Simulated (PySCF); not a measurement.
Species: C₂H₇NOSi.
Z-matrix (Å and degrees, PBE0-D3(BJ)/def2-SVP geometry), rows numbered from 1:
```
C 
N   1  1.2610
Si  2  1.7532  1  125.37
O   3  1.6543  2  108.69  1   125.74
C   4  1.4030  3  124.18  2    58.23
H   1  1.1129  2  124.66  3     0.46
H   1  1.1069  2  120.67  3  -179.26
H   3  1.4931  2  112.98  1     8.26
H   3  1.4937  2  106.43  1  -114.30
H   5  1.1005  4  108.65  3  -172.49
H   5  1.1036  4  111.83  3   -52.87
H   5  1.1055  4  111.64  3    68.51
```

Computed at PBE0/pcSseg-1 (PySCF, non-relativistic), with Q(14N) = 0.02044 b, Q(17O) = −0.0256 b: N2, 14N (I = 1): χzz = -4.929 MHz, η = 0.800; O4, 17O (I = 5/2): χzz = -10.42 MHz, η = 0.416.

Q: Find the zero-field quadrupole resonance frequencies of 14N at N2.

A: From ν± = (3/4)|χ|(1 ± η/3) and ν0 = |χ|η/2: ν+ 4.682 MHz, ν− 2.711 MHz, ν0 1.972 MHz (C=N nitrogen).

Q: Find the zero-field quadrupole resonance frequencies of 17O at O4.

A: From the eigenvalues of H = χ/[4I(2I − 1)] × [3Iz² − I(I + 1) + η(Ix² − Iy²)], steps between neighbouring levels, labelled as for η = 0: ±1/2↔±3/2 1.834 MHz, ±3/2↔±5/2 3.029 MHz (silyl ether oxygen).

In a crystal, neighbours and librations shift these lines. The structure is a single PBE0-D3(BJ)/def2-SVP conformer in the gas phase; no vibrational or solvent corrections. These gradients aren't converged with respect to the basis.

Timing: the PBE0/pcSseg-1 NMR shielding run behind this (12 atoms in its input) took 10 s (wall time) on one thread (processor not recorded).
